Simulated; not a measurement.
```yaml
crystal:
  periodic: [false, false, false]
  atoms:
    - {symbol: V, position_ang: [-0.327734, -0.332111, -0.186196]}
    - {symbol: N, position_ang: [0.005164, 0.013528, 1.960629]}
    - {symbol: H, position_ang: [-0.522498, -0.519251, 2.667039]}
    - {symbol: H, position_ang: [-0.161908, 1.014093, 2.176295]}
    - {symbol: H, position_ang: [1.007506, -0.140376, 2.178894]}
    - {symbol: N, position_ang: [-0.562159, -0.578790, -2.336239]}
    - {symbol: H, position_ang: [0.382654, -0.794552, -2.692335]}
    - {symbol: H, position_ang: [-0.776715, 0.364550, -2.696986]}
    - {symbol: H, position_ang: [-1.212141, -1.230622, -2.798131]}
    - {symbol: O, position_ang: [1.531537, -0.358659, -0.505549]}
    - {symbol: C, position_ang: [2.281841, 0.539639, 0.169994]}
    - {symbol: O, position_ang: [3.036424, 0.223524, 1.070102]}
    - {symbol: C, position_ang: [1.975571, 1.989676, -0.225775]}
    - {symbol: C, position_ang: [0.520145, 2.290894, 0.156421]}
    - {symbol: O, position_ang: [0.192747, 3.057478, 1.041833]}
    - {symbol: O, position_ang: [-0.368109, 1.525017, -0.514976]}
    - {symbol: H, position_ang: [2.098760, 2.105819, -1.321785]}
    - {symbol: H, position_ang: [2.650303, 2.673045, 0.316943]}
    - {symbol: N, position_ang: [-2.518900, -0.228532, 0.147684]}
    - {symbol: H, position_ang: [-2.897986, -0.499306, 1.067293]}
    - {symbol: H, position_ang: [-3.143370, -0.664638, -0.546692]}
    - {symbol: H, position_ang: [-2.673807, 0.790775, 0.070344]}
    - {symbol: N, position_ang: [-0.208757, -2.521286, 0.160768]}
    - {symbol: H, position_ang: [0.814548, -2.665274, 0.128757]}
    - {symbol: H, position_ang: [-0.604921, -3.149131, -0.554232]}
    - {symbol: H, position_ang: [-0.518196, -2.905509, 1.065901]}
basis:
  gaussian: {orbitals: def2-SVPD}
total_charge: 1
magnetization: {spin_polarized: true, initial_magnetization: 2}
hamiltonian: {xc: {name: CAM-B3LYP}, dispersion: d3bjatm}
output: {forces: true}
```

```sh
$ dft run in.yaml --threads 2 --pin off --events-out ev --progress --plain --max-ram 32768MiB --backend cuda --devices 0, --max-vram 18GiB
```

Output, abridged:

```
Functional definition: CAM-B3LYP
3326 factors; their error is unknown
1160 factors; integrals over basis functions are off by at most 1.7e-5 eV
mean field evaluation 1: about -43126.0172 eV, gradient 8.9e1 eV
mean field evaluation 2: about -43088.6655 eV, gradient 1.4e2 eV
mean field evaluation 4: about -43154.7256 eV, gradient 7.5e0 eV
mean field evaluation 8: about -43155.0085 eV, gradient 5.1e-1 eV
mean field evaluation 16: about -43155.0503 eV, gradient 9.4e-2 eV
mean field evaluation 32: about -43155.0516 eV, gradient 4.8e-4 eV
mean field -43155.05164932 eV, -1585.9188965681 hartree, gradient 2.0e-5 eV, S^2 2.008625; 4 other end points of the search recorded, 0 dependent functions left out
reference -43155.05184859 eV, -1585.9189038911 hartree; 58, 56 occupied and 320, 322 virtual orbitals, 3326 factors
Total energy: -43155.73849240 eV, -1585.9441375853 hartree
Atom 0 at    -0.327734    -0.332111    -0.186196 Å, force    -0.022120    -0.029869    -0.134635 eV/Å
Atom 1 at     0.005164     0.013528     1.960629 Å, force     0.164256     0.165655     0.483092 eV/Å
Atom 2 at    -0.522498    -0.519251     2.667039 Å, force     0.231398     0.233673    -0.341839 eV/Å
Atom 3 at    -0.161908     1.014093     2.176295 Å, force     0.048092    -0.446449    -0.098578 eV/Å
Atom 4 at     1.007506    -0.140376     2.178894 Å, force    -0.449217     0.042175    -0.098478 eV/Å
Atom 5 at    -0.562159    -0.578790    -2.336239 Å, force     0.012370     0.009285    -0.534592 eV/Å
Atom 6 at     0.382654    -0.794552    -2.692335 Å, force    -0.410476     0.078935     0.197185 eV/Å
Atom 7 at    -0.776715     0.364550    -2.696986 Å, force     0.077830    -0.410067     0.198589 eV/Å
Atom 8 at    -1.212141    -1.230622    -2.798131 Å, force     0.282629     0.283749     0.215558 eV/Å
Atom 9 at     1.531537    -0.358659    -0.505549 Å, force     0.345829     0.493259     0.574296 eV/Å
Atom 10 at     2.281841     0.539639     0.169994 Å, force     0.225143    -0.536076     0.296508 eV/Å
Atom 11 at     3.036424     0.223524     1.070102 Å, force    -0.807803     0.350072    -0.949760 eV/Å
Atom 12 at     1.975571     1.989676    -0.225775 Å, force     0.159011     0.167026     0.115813 eV/Å
Atom 13 at     0.520145     2.290894     0.156421 Å, force    -0.531199     0.228502     0.290978 eV/Å
Atom 14 at     0.192747     3.057478     1.041833 Å, force     0.360643    -0.823278    -0.933554 eV/Å
Atom 15 at    -0.368109     1.525017    -0.514976 Å, force     0.483245     0.357989     0.567927 eV/Å
Atom 16 at     2.098760     2.105819    -1.321785 Å, force    -0.050686    -0.049604     0.374830 eV/Å
Atom 17 at     2.650303     2.673045     0.316943 Å, force    -0.222411    -0.224832    -0.172321 eV/Å
Atom 18 at    -2.518900    -0.228532     0.147684 Å, force    -0.496599     0.116802     0.047265 eV/Å
Atom 19 at    -2.897986    -0.499306     1.067293 Å, force     0.205762     0.109578    -0.392421 eV/Å
Atom 20 at    -3.143370    -0.664638    -0.546692 Å, force     0.311832     0.180223     0.288916 eV/Å
Atom 21 at    -2.673807     0.790775     0.070344 Å, force     0.089024    -0.411909     0.030274 eV/Å
Atom 22 at    -0.208757    -2.521286     0.160768 Å, force     0.119329    -0.492790     0.050629 eV/Å
Atom 23 at     0.814548    -2.665274     0.128757 Å, force    -0.413376     0.086737     0.010079 eV/Å
Atom 24 at    -0.604921    -3.149131    -0.554232 Å, force     0.161400     0.314529     0.298857 eV/Å
Atom 25 at    -0.518196    -2.905509     1.065901 Å, force     0.126094     0.206682    -0.384618 eV/Å
Dipole moment:    -1.866506    -1.889859    -0.541798 e Å
```

Run time 17 s (2 threads of AMD EPYC 7R13 on a shared host and a share (18 GiB) of an NVIDIA H100 80GB HBM3), peak host memory 1.4 GiB.

The dipole of an ion depends on the origin.
